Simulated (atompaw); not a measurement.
## Scattering properties, PAW (atompaw) potential for francium (Fr)

atompaw 4.2.0.5 input, output lines left out:

```
Fr 87
LDA-PW scalarrelativistic loggrid 2001 logderivrange -2 5 176
7 7 6 4 0 0
7 0 0.5
7 1 0.5
6 2 0
0 0 0
c
c
c
c
c
c
v
c
c
c
c
c
v
c
c
c
v
c
2
3.00 2.30 2.90 1.85
y
0.2
n
y
0.45
n
y
0.4
n
custom polynom2 7 10 vanderbiltortho besselshape
3 0 ultrasoft
3.00
3.00
3.00
3.00
3.00
3.00
```

The phase is arctan(r·u′/u) with u = r·R(r), unwrapped; energies in Ry, scanned from -2 to 5 Ry. A pole is an energy at which the radial function vanishes at the test radius. The pseudo phase is shifted by a multiple of π to meet the all-electron one at the reference energy, and phase errors are pseudo minus all-electron; the curves can meet again beyond the range given. Levels narrower than the energy grid can be missing from the lists of poles.

| channel | radius (bohr) | reference energy (Ry) | poles, all-electron | poles, pseudo | unbroken range about the reference energy with phases within 0.05 rad | phase error 1 Ry above the reference energy (rad) |
| --- | --- | --- | --- | --- | --- | --- |
| s | 3.00 | -0.20 | -1.96, 3.89 | 1.58, 4.60 | -1.9 to 1.0 | -0.013 |
| p | 3.00 | -0.08 | -0.37 | -0.37, 3.67 | below 2.0 | -0.000 |
| d | 3.00 | -0.06 | 1.81 | 1.81 | below 3.6 | -0.000 |

Note: ghost states, extra bound levels that the all-electron valence spectrum of the same l lacks: s at -31.8 eV, p at -13.1 eV. A true bound ghost makes a file unfit for plane-wave use.

Phases in the d channel:

| E (Ry) | all-electron | pseudo |
| --- | --- | --- |
| -2.00 | 1.315 | 1.314 |
| -1.76 | 1.295 | 1.294 |
| -1.52 | 1.270 | 1.269 |
| -1.28 | 1.237 | 1.237 |
| -1.04 | 1.193 | 1.193 |
| -0.80 | 1.129 | 1.129 |
| -0.56 | 1.029 | 1.029 |
| -0.32 | 0.853 | 0.853 |
| -0.08 | 0.496 | 0.496 |
| 0.16 | -0.182 | -0.182 |
| 0.40 | -0.829 | -0.829 |
| 0.64 | -1.159 | -1.159 |
| 0.88 | -1.326 | -1.326 |
| 1.12 | -1.424 | -1.424 |
| 1.36 | -1.489 | -1.489 |
| 1.60 | -1.537 | -1.537 |
| 1.84 | -1.575 | -1.576 |
| 2.08 | -1.607 | -1.609 |
| 2.32 | -1.637 | -1.640 |
| 2.56 | -1.666 | -1.671 |
| 2.80 | -1.696 | -1.703 |
| 3.04 | -1.730 | -1.742 |
| 3.28 | -1.768 | -1.790 |
| 3.52 | -1.817 | -1.858 |
| 3.76 | -1.885 | -1.969 |
| 4.00 | -1.985 | -2.195 |
| 4.24 | -2.158 | -2.789 |
| 4.48 | -2.499 | -3.791 |
| 4.72 | -3.152 | -4.267 |
| 4.96 | -3.813 | -4.456 |

The atompaw run behind this took 11 s of wall time on one thread (processor not recorded).
